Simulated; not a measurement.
Results of a calculation; reference values are marked as such.
Am LXV, 31 electrons, occupied as [Ar] 3d10 4s2 7d1 (not the ground configuration).

Code: a radial shooting solver on a logarithmic mesh with Libxc functionals. Model: scalar-relativistic Kohn-Sham, LDA (Slater exchange, Perdew-Wang correlation), spin-polarised, spherical densities, finite nucleus; open shells are filled with parallel spins first (spin-orbit coupling, left out, can overturn this in heavy ions); Fermi nuclear charge, rms radius 5.9048 fm.

Energy parts (Ry):
part                        energy
total                  -53288.7659
kinetic                 64696.8683
electron-nucleus      -125466.8752
Hartree                  8125.5050
exchange-correlation     -644.2640

Orbitals (lengths in bohr, moments of r in powers of bohr; r(90%) holds 90 % of the orbital's charge):
orbital  occ.  eigenvalue (Ry)      <r>  <1/r>  r(90%)       <r^4>
1s up       1        -9515.122  0.01302  129.9  0.0242   1.652e-07
1s down     1        -9515.121  0.01302  129.9  0.0242   1.652e-07
2s up       1        -2043.106  0.05452  30.71  0.0853  0.00002204
2s down     1        -2043.085  0.05452  30.71  0.0853  0.00002204
2p up       3        -1733.461  0.05118  25.22  0.0838  0.00002058
2p down     3        -1733.442  0.05118  25.22  0.0838  0.00002058
3s up       1        -728.3366   0.1385  11.51   0.203   0.0007192
3s down     1        -728.3213   0.1385  11.51   0.203   0.0007191
3p up       3        -641.8295   0.1423  9.988   0.212   0.0008482
3p down     3        -641.8132   0.1423  9.988   0.212   0.0008481
3d up       5        -573.6647   0.1288  9.233   0.198   0.0006280
3d down     5        -573.6463   0.1288  9.233   0.198   0.0006280
4s up       1        -361.2528   0.2721  5.686   0.385    0.009610
4s down     1        -361.1969   0.2720  5.687   0.385    0.009602
7d up       1        -92.11225    1.007  1.443    1.38       1.700
7d down     0        -91.51275    1.008  1.439    1.38       1.710

The highest occupied level is 7d up at -1253.3 eV. The electron density at the nucleus is 8.73e+06 e/bohr^3 (large components only).

The run behind this needed 0.17 s (wall time) on one thread (processor not recorded).
